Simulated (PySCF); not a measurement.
SMILES Cc1c[c]c(O)cc1, doublet (GFN2-xTB optimised geometry):

```
15

C      2.784    -0.069     0.004
C      1.286    -0.015    -0.002
C      0.523    -1.176    -0.001
C     -0.856    -1.141     0.000
C     -1.533     0.083     0.000
O     -2.894     0.083     0.000
C     -0.750     1.208     0.000
C      0.609     1.209    -0.001
H      3.145    -0.675    -0.826
H      3.143    -0.520     0.929
H      3.211     0.927    -0.082
H      1.025    -2.134    -0.002
H     -1.447    -2.044    -0.001
H     -3.211     0.993     0.000
H      1.168     2.134    -0.001
```

Calculation: unrestricted B3LYP/def2-TZVP in PySCF 2.14.0.

Question: What are the frontier orbital energies (α orbitals alone; a β orbital can be the lowest empty one) and the dipole moment?

Answer: HOMO-2 -7.27 eV, HOMO-1 -7.07 eV, HOMO -6.23 eV, LUMO -0.44 eV, LUMO+1 -0.03 eV; dipole moment 1.00 D.

On the same geometry unrestricted PBE/def2-TZVP run with PySCF gives HOMO-2 -6.44 eV, HOMO-1 -5.86 eV, HOMO -5.40 eV, LUMO -1.13 eV, LUMO+1 -0.74 eV; dipole moment 0.88 D.

Meta-Löwdin charges at B3LYP/def2-TZVP: C1 -0.33, C2 0.02, C3 -0.13, C4 -0.15, C5 0.20, O6 -0.47, C7 -0.08, C8 -0.14, H9 0.12, H10 0.12, H11 0.11, H12 0.12, H13 0.13, H14 0.35, H15 0.13.
